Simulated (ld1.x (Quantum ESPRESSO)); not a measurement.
Ti: ultrasoft pseudisation with LDA (PZ), scalar-relativistic reference atom.

Input for ld1.x (Quantum ESPRESSO) 7.5:

```
&input
   title='Ti', zed=22., rel=1, dft='PZ', iswitch=3,
   config='[Ar] 3d2 4s1.75 4p0',
   nld=3, rlderiv=2.25, eminld=-7.0, emaxld=5.0, deld=0.02
 /
 &inputp
   pseudotype=3, tm=.true., lloc=-1, rcloc=0.50,
   nlcc=.true., new_core_ps=.true., rcore=0.25,
   which_augfun='PSQ', rmatch_augfun_nc=.true.,
   file_pseudopw='Ti.UPF', file_wfcaegen='ae.wfc', file_wfcncgen='nc.wfc', file_beta='beta', file_chi='chi', file_wfcusgen='us.wfc'
 /
6
3S  1  0   2.00   0.00  1.40  1.90  0.0
4S  2  0   1.75   0.00  1.40  1.90  0.0
3P  2  1   6.00   0.00  0.30  0.35  0.0
4P  3  1   0.00   0.00  0.30  0.35  0.0
3D  3  2   2.00   0.00  1.95  2.05  0.0
3D  3  2   0.00   3.00  1.95  2.05  0.0
 &test
   configts(1)='3s2 3p6 3d2 4s1.75 4p0'
 /
```

Command:

```bash
ld1.x < Ti.in > Ti.out
```

Resulting log (shortened: banner, matrices, multipoles, cross overlaps and the repeated all-electron block are left out):

```
[... start of the log left out ...]
     normalization and overlap integrals

     s(1S/1S) =  1.000000  <r> =   0.0697  <r2> =    0.0065  r(max) =   0.0455
     s(2S/2S) =  1.000000  <r> =   0.3259  <r2> =    0.1256  r(max) =   0.2682
     s(2P/2P) =  1.000000  <r> =   0.2903  <r2> =    0.1040  r(max) =   0.2196
     s(3S/3S) =  1.000000  <r> =   1.0091  <r2> =    1.1764  r(max) =   0.8685
     s(3P/3P) =  1.000000  <r> =   1.0878  <r2> =    1.3974  r(max) =   0.9016
     s(3D/3D) =  1.000000  <r> =   1.5876  <r2> =    3.3948  r(max) =   0.9719
     s(4S/4S) =  1.000000  <r> =   3.3897  <r2> =   13.1939  r(max) =   2.8475
     s(4P/4P) =  1.000000  <r> =   4.4518  <r2> =   23.0121  r(max) =   3.6563

     ------------------------ End of All-electron run ------------------------

     --------------------- Generating US pseudopotential ---------------------

      Generating local potential from pseudized AE potential:
      Matching radius rcloc =   0.5000

      Local pseudo, rcloc= 0.501 Estimated cut-off energy=    94.20 Ry

      Computing core charge for nlcc:

       r > 0.25 : true rho core
      Core charge pseudized with two Bessel functions
      Integrated core pseudo-charge :   8.46
      Wfc-us  3S rcutus= 1.885  Estimated cut-off energy=    15.66 Ry
      Wfc-us  4S rcutus= 1.885  Estimated cut-off energy=    32.43 Ry
      Wfc-us  3P rcutus= 0.353  Estimated cut-off energy=   879.10 Ry
      l=   1 integral=    0.000002926 r(ikk)     0.533368644

 %%%%%%%%%%%%%%%%%%%%%%%%%%%%%%%%%%%%%%%%%%%%%%%%%%%%%%%%%%%%%%%%%%%%%%%%%%%%%%
     Error in routine compute_chi (1):
     chi too large beyond r_c
 %%%%%%%%%%%%%%%%%%%%%%%%%%%%%%%%%%%%%%%%%%%%%%%%%%%%%%%%%%%%%%%%%%%%%%%%%%%%%%

     stopping ...
```

The run stopped because the function χ = (ε − T − V_loc)φ does not vanish beyond the cutoff radius.

The run took about 0.11 s on one core of a shared server CPU.
